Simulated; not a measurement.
Relaxation of Si(Ph)(OMe)3 (multiplicity 3). Method: PBE0/def2-SVP, unrestricted as run.

Input:
```yaml
crystal:
  periodic: [false, false, false]
  atoms:
    - { symbol: C, position_ang: [-1.0096, 1.3994, 2.4984] }
    - { symbol: O, position_ang: [-1.3545, 1.372, 1.1083] }
    - { symbol: Si, position_ang: [-0.956, 0.2243, 0.047] }
    - { symbol: O, position_ang: [-1.5548, -1.1988, 0.4055] }
    - { symbol: C, position_ang: [-2.807, -1.5736, 0.6155] }
    - { symbol: O, position_ang: [-1.5852, 0.9252, -1.2849] }
    - { symbol: C, position_ang: [-1.5636, 0.4179, -2.5986] }
    - { symbol: C, position_ang: [0.9032, -0.0472, -0.0943] }
    - { symbol: C, position_ang: [1.5781, -1.2519, 0.1145] }
    - { symbol: C, position_ang: [2.9191, -1.3466, -0.0153] }
    - { symbol: C, position_ang: [3.6997, -0.2533, -0.3479] }
    - { symbol: C, position_ang: [3.0978, 0.9759, -0.5141] }
    - { symbol: C, position_ang: [1.7245, 1.0658, -0.3768] }
    - { symbol: H, position_ang: [0.0207, 1.5597, 2.5652] }
    - { symbol: H, position_ang: [-1.5125, 2.3314, 2.8874] }
    - { symbol: H, position_ang: [-1.4207, 0.5127, 2.985] }
    - { symbol: H, position_ang: [-3.2608, -0.9878, 1.4719] }
    - { symbol: H, position_ang: [-2.8996, -2.6239, 0.8431] }
    - { symbol: H, position_ang: [-3.4815, -1.3674, -0.3098] }
    - { symbol: H, position_ang: [-1.9132, -0.6078, -2.6201] }
    - { symbol: H, position_ang: [-2.1458, 1.0142, -3.2096] }
    - { symbol: H, position_ang: [-0.5342, 0.387, -2.9339] }
    - { symbol: H, position_ang: [0.9288, -2.0968, 0.3126] }
    - { symbol: H, position_ang: [3.3695, -2.3242, 0.1567] }
    - { symbol: H, position_ang: [4.7735, -0.354, -0.4114] }
    - { symbol: H, position_ang: [3.735, 1.8319, -0.7582] }
    - { symbol: H, position_ang: [1.2492, 2.0159, -0.5361] }
basis:
  gaussian: { orbitals: def2-SVP }
hamiltonian:
  xc: pbe0
magnetization:
  spin_polarized: true
  initial_magnetization: 2
relax:
  f_tol: 0.004
  max_steps: 150
  escape_saddle: false
```

Output:

```
[...]
these checks for a lower state are left out or cut short: starts, cluster_reference, orbital_swaps, neighbouring_geometries, increment
integrals: 0.60 GiB planned
2856 factors; integrals over basis functions are off by at most 4.7e-4 eV
mean field: 3.60 GiB planned
mean field -23544.06306399 eV, -865.2283588626 hartree, gradient 1.2e-5 eV, S^2 2.063678; 0 other end points of the search recorded, 0 dependent functions left out
the calculation of the forces begins
reference -23544.06310636 eV, -865.2283604197 hartree; 54, 52 occupied and 202, 204 virtual orbitals, 2856 factors
relax step  24: F+E_penalty+E_count = -23544.06306399 eV  Δ(F+E_penalty+E_count) = -1.607e-5 eV  max|allowed force component| = 2.246e-3 eV/Å  Δτ_max = 0.0055 Å  (35 SCF iters, accepted)
these checks for a lower state are left out or cut short: starts, cluster_reference, orbital_swaps, neighbouring_geometries, increment
integrals: 0.60 GiB planned
2856 factors; integrals over basis functions are off by at most 4.7e-4 eV
mean field: 3.60 GiB planned
mean field evaluation 192: about -23544.0631 eV, gradient 2.7e-5 eV
mean field -23544.06307280 eV, -865.2283591863 hartree, gradient 2.7e-5 eV, S^2 2.063739; 0 other end points of the search recorded, 0 dependent functions left out
the calculation of the forces begins
reference -23544.06311515 eV, -865.2283607424 hartree; 54, 52 occupied and 202, 204 virtual orbitals, 2856 factors
relax step  25: F+E_penalty+E_count = -23544.06307280 eV  Δ(F+E_penalty+E_count) = -8.807e-6 eV  max|allowed force component| = 7.818e-3 eV/Å  Δτ_max = 0.0154 Å  (34 SCF iters, accepted)
these checks for a lower state are left out or cut short: starts, cluster_reference, orbital_swaps, neighbouring_geometries, increment
integrals: 0.60 GiB planned
2856 factors; integrals over basis functions are off by at most 4.7e-4 eV
mean field: 3.60 GiB planned
mean field -23544.06307616 eV, -865.2283593096 hartree, gradient 1.4e-5 eV, S^2 2.063741; 0 other end points of the search recorded, 0 dependent functions left out
the calculation of the forces begins
reference -23544.06311850 eV, -865.2283608658 hartree; 54, 52 occupied and 202, 204 virtual orbitals, 2856 factors
relax step  26: F+E_penalty+E_count = -23544.06307616 eV  Δ(F+E_penalty+E_count) = -3.357e-6 eV  max|allowed force component| = 5.654e-3 eV/Å  Δτ_max = 0.0005 Å  (30 SCF iters, accepted)
these checks for a lower state are left out or cut short: starts, cluster_reference, orbital_swaps, neighbouring_geometries, increment
integrals: 0.60 GiB planned
2856 factors; integrals over basis functions are off by at most 4.7e-4 eV
mean field: 3.60 GiB planned
mean field -23544.06306464 eV, -865.2283588865 hartree, gradient 4.6e-5 eV, S^2 2.063720; 0 other end points of the search recorded, 0 dependent functions left out
the calculation of the forces begins
reference -23544.06310699 eV, -865.2283604426 hartree; 54, 52 occupied and 202, 204 virtual orbitals, 2856 factors
relax step  27: F+E_penalty+E_count = -23544.06306464 eV  Δ(F+E_penalty+E_count) = +1.152e-5 eV  max|allowed force component| = 1.590e-2 eV/Å  Δτ_max = 0.0013 Å  (32 SCF iters, rejected (line search))
these checks for a lower state are left out or cut short: starts, cluster_reference, orbital_swaps, neighbouring_geometries, increment
integrals: 0.60 GiB planned
2856 factors; integrals over basis functions are off by at most 4.7e-4 eV
mean field: 3.60 GiB planned
mean field -23544.06308006 eV, -865.2283594530 hartree, gradient 2.4e-5 eV, S^2 2.063746; 0 other end points of the search recorded, 0 dependent functions left out
the calculation of the forces begins
reference -23544.06312240 eV, -865.2283610091 hartree; 54, 52 occupied and 202, 204 virtual orbitals, 2856 factors
relax step  28: F+E_penalty+E_count = -23544.06308006 eV  Δ(F+E_penalty+E_count) = -3.900e-6 eV  max|allowed force component| = 2.572e-3 eV/Å  Δτ_max = 0.0006 Å  (31 SCF iters, accepted)
these checks for a lower state are left out or cut short: starts, cluster_reference, orbital_swaps, neighbouring_geometries, increment
integrals: 0.60 GiB planned
2856 factors; integrals over basis functions are off by at most 4.7e-4 eV
mean field: 3.60 GiB planned
mean field -23544.06308499 eV, -865.2283596341 hartree, gradient 8.2e-6 eV, S^2 2.063783; 0 other end points of the search recorded, 0 dependent functions left out
the calculation of the forces begins
reference -23544.06312732 eV, -865.2283611898 hartree; 54, 52 occupied and 202, 204 virtual orbitals, 2856 factors
relax step  29: F+E_penalty+E_count = -23544.06308499 eV  Δ(F+E_penalty+E_count) = -4.930e-6 eV  max|allowed force component| = 2.537e-3 eV/Å  Δτ_max = 0.0083 Å  (35 SCF iters, accepted)
these checks for a lower state are left out or cut short: starts, cluster_reference, orbital_swaps, neighbouring_geometries, increment
integrals: 0.60 GiB planned
2856 factors; integrals over basis functions are off by at most 4.7e-4 eV
mean field: 3.60 GiB planned
mean field -23544.06308783 eV, -865.2283597385 hartree, gradient 9.0e-6 eV, S^2 2.063818; 0 other end points of the search recorded, 0 dependent functions left out
the calculation of the forces begins
reference -23544.06313015 eV, -865.2283612937 hartree; 54, 52 occupied and 202, 204 virtual orbitals, 2856 factors
relax step  30: F+E_penalty+E_count = -23544.06308783 eV  Δ(F+E_penalty+E_count) = -2.840e-6 eV  max|allowed force component| = 3.487e-3 eV/Å  Δτ_max = 0.0087 Å  (36 SCF iters, accepted)
integrals: 0.60 GiB planned
2856 factors; integrals over basis functions are off by at most 4.7e-4 eV
mean field: 3.60 GiB planned
mean field evaluation 224: about -23543.9749 eV, gradient 1.0e0 eV
mean field -23544.06308783 eV, -865.2283597385 hartree, gradient 9.0e-6 eV, S^2 2.063818; 3 other end points of the search recorded, 0 dependent functions left out
the calculation of the forces begins
reference -23544.06313015 eV, -865.2283612937 hartree; 54, 52 occupied and 202, 204 virtual orbitals, 2856 factors
Total energy: -23544.06313015 eV, -865.2283612937 hartree
Atom 0 at    -0.968488     1.353428     2.514234 Å, force     0.000169    -0.000264     0.000489 eV/Å
Atom 1 at    -1.394617     1.361353     1.180584 Å, force     0.000410    -0.000829    -0.000737 eV/Å
Atom 2 at    -0.963717     0.239290     0.044715 Å, force     0.000764     0.001913     0.000244 eV/Å
Atom 3 at    -1.574547    -1.260706     0.402382 Å, force     0.000420    -0.001675    -0.000356 eV/Å
Atom 4 at    -2.933499    -1.537940     0.611918 Å, force    -0.000515    -0.000402     0.000493 eV/Å
Atom 5 at    -1.645155     0.873408    -1.322074 Å, force    -0.000752     0.001004     0.000677 eV/Å
Atom 6 at    -1.496285     0.340719    -2.608324 Å, force     0.000583    -0.000872    -0.000577 eV/Å
Atom 7 at     0.858629     0.012641    -0.101588 Å, force    -0.000461     0.001434     0.000086 eV/Å
Atom 8 at     1.498682    -1.230247     0.111837 Å, force     0.001115    -0.002374    -0.000503 eV/Å
Atom 9 at     2.861985    -1.368369     0.018735 Å, force    -0.001823     0.000072     0.003487 eV/Å
Atom 10 at     3.728309    -0.183845    -0.317977 Å, force     0.000861     0.000244    -0.001390 eV/Å
Atom 11 at     3.119941     1.050729    -0.547218 Å, force    -0.001468     0.000109    -0.001493 eV/Å
Atom 12 at     1.749555     1.197642    -0.462912 Å, force     0.000786     0.000183     0.000331 eV/Å
Atom 13 at     0.132548     1.393781     2.601447 Å, force    -0.000675     0.000017    -0.000144 eV/Å
Atom 14 at    -1.381518     2.239233     3.020997 Å, force     0.000153    -0.000215     0.000098 eV/Å
Atom 15 at    -1.316958     0.456813     3.058401 Å, force     0.000256     0.000489    -0.000162 eV/Å
Atom 16 at    -3.355953    -0.931828     1.432700 Å, force    -0.000133     0.000064    -0.000415 eV/Å
Atom 17 at    -3.042548    -2.600700     0.877124 Å, force     0.000082     0.000478     0.000059 eV/Å
Atom 18 at    -3.536541    -1.344698    -0.292806 Å, force     0.000048    -0.000155     0.000199 eV/Å
Atom 19 at    -1.891804    -0.688569    -2.682892 Å, force     0.000288     0.000735    -0.000268 eV/Å
Atom 20 at    -2.055250     0.970912    -3.317191 Å, force     0.000212    -0.000449     0.000148 eV/Å
Atom 21 at    -0.439564     0.319787    -2.931655 Å, force    -0.000941     0.000181     0.000196 eV/Å
Atom 22 at     0.881879    -2.098175     0.361836 Å, force     0.000155     0.000666    -0.000462 eV/Å
Atom 23 at     3.337142    -2.336715     0.189723 Å, force     0.000068    -0.000277    -0.000596 eV/Å
Atom 24 at     4.809692    -0.309112    -0.383210 Å, force     0.000150    -0.000126    -0.000016 eV/Å
Atom 25 at     3.737831     1.916360    -0.802997 Å, force     0.000162     0.000234     0.001153 eV/Å
Atom 26 at     1.280350     2.164809    -0.655690 Å, force     0.000084    -0.000184    -0.000543 eV/Å
Dipole moment:     0.178806    -0.250200     0.035664 e Å
```

Vibrations at the relaxed geometry, end of the output:

```
Atom 22 at     0.881879    -2.098175     0.361836 Å, force     0.000187     0.000659    -0.000497 eV/Å
Atom 23 at     3.337142    -2.336715     0.189723 Å, force     0.000064    -0.000276    -0.000596 eV/Å
Atom 24 at     4.809692    -0.309112    -0.383210 Å, force     0.000154    -0.000125    -0.000019 eV/Å
Atom 25 at     3.737831     1.916360    -0.802997 Å, force     0.000159     0.000232     0.001153 eV/Å
Atom 26 at     1.280350     2.164809    -0.655690 Å, force     0.000095    -0.000175    -0.000576 eV/Å
Dipole moment:     0.178807    -0.250208     0.035663 e Å
Vibrations: -21.31 10.45 20.86 38.44 46.24 55.03 60.07 68.66 79.52 104.34 121.11 154.43 203.70 258.25 264.79 289.49 341.88 355.51 375.05 454.93 458.55 528.46 602.57 621.89 662.51 699.95 727.98 787.69 830.74 844.14 859.00 955.82 963.39 978.70 1078.88 1122.13 1163.04 1164.71 1168.33 1179.99 1180.11 1180.97 1183.22 1218.68 1222.01 1238.47 1247.20 1333.52 1374.62 1434.46 1470.29 1471.82 1473.03 1473.85 1475.13 1476.39 1477.67 1478.68 1485.10 1512.20 1543.54 3013.54 3015.21 3023.32 3091.52 3091.83 3103.82 3134.99 3135.20 3139.18 3199.11 3204.51 3223.33 3226.54 3244.71 cm⁻¹, zero-point energy 5.796200 eV
```

Outcome: the intended bonds are there, in a shape that is tetrahedral; not proven a minimum (small imaginary modes left: 21i cm⁻¹). At this level the state lies 84.8 kcal/mol above the end found at multiplicity 1. <S²> = 2.06. Bonds are judged by distance (1.2 times the sum of covalent radii, 1.32 for bridging hydrogen, 1.5 where pieces are held stiffly; atoms across a flat four-ring of two O, N, S or halogen bridges, and doubly bridged s-block atoms, are not joined).
